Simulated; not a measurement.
Relaxation of a periodic cell of 21 atoms, H12SO8 (contents 6 H2O + 1 SO2, density as packed 1.25 g/cm³ with natural masses), to a largest force component of 0.3 eV/Å in at most 15 steps.

These are results of DFT r2SCAN, scalar-relativistic, plane waves, PAW, not measurements. Settings: cutoff 500 eV, k mesh 1x1x1, fermi-dirac smearing 0.05 eV, no spin polarisation.

```xyz
21
Lattice="6.1145 0.0000 0.0000 0.0000 6.1145 0.0000 0.0000 0.0000 6.1145" Properties=species:S:1:pos:R:3
O 2.196 3.671 0.511
H 1.734 4.222 1.159
H 2.816 3.152 1.043
O 5.816 0.565 3.965
H 5.444 1.293 3.447
H 5.330 -0.214 3.657
O 5.033 4.040 2.495
H 5.655 3.557 3.059
H 4.441 3.352 2.156
O 2.176 5.563 4.836
H 2.298 6.523 4.804
H 2.199 5.293 3.906
O 4.993 0.930 0.655
H 5.013 1.693 0.058
H 5.008 0.167 0.059
O 2.991 2.864 4.389
H 2.567 3.652 4.020
H 2.938 2.213 3.674
S 1.512 0.515 1.695
O 1.330 1.431 0.552
O 2.806 0.475 2.406
```

Problem. Where does it end, and by what steps?

Solution. It did not converge within its limit. Limits of this set-up: coarse k mesh. After 14 steps the energy has fallen by 3.641 eV; H17 moved furthest, 1.56 Å.

```csv
step,energy less start (eV),largest force component (eV/Å),accepted
0,0.0000,2.517,yes
1,-0.7271,1.569,yes
2,-1.1733,2.907,yes
3,-1.6797,2.569,yes
4,-2.0991,2.284,yes
5,-2.4128,1.671,yes
6,-2.7136,1.015,yes
7,-2.8777,0.909,yes
8,-3.0563,1.070,yes
9,-3.1318,1.771,yes
10,-3.2716,1.394,yes
11,-3.3883,0.862,yes
12,-3.4824,0.625,yes
13,-3.5631,0.657,yes
14,-3.6407,0.724,yes
```

```xyz
21
Lattice="6.1145 0.0000 0.0000 0.0000 6.1145 0.0000 0.0000 0.0000 6.1145" Properties=species:S:1:pos:R:3
O 3.288 3.609 0.829
H 2.320 3.639 0.911
H 3.487 2.709 1.168
O 6.080 0.607 3.460
H 5.425 1.325 3.526
H 5.572 -0.232 3.175
O 5.084 4.545 2.706
H 4.710 3.897 3.340
H 4.475 4.510 1.941
O 2.217 5.274 4.720
H 1.314 5.608 4.773
H 2.541 5.667 3.901
O 4.326 0.440 0.156
H 4.450 1.142 -0.500
H 3.623 -0.113 -0.231
O 3.962 2.640 4.365
H 3.608 3.209 5.097
H 3.179 2.336 3.868
S 1.322 0.918 1.692
O 0.811 2.140 1.108
O 2.502 1.088 2.540
```

Time of the run: 4.8 min on 1 thread of Arm Neoverse V1 (shared host), peak memory 0.7 GiB.
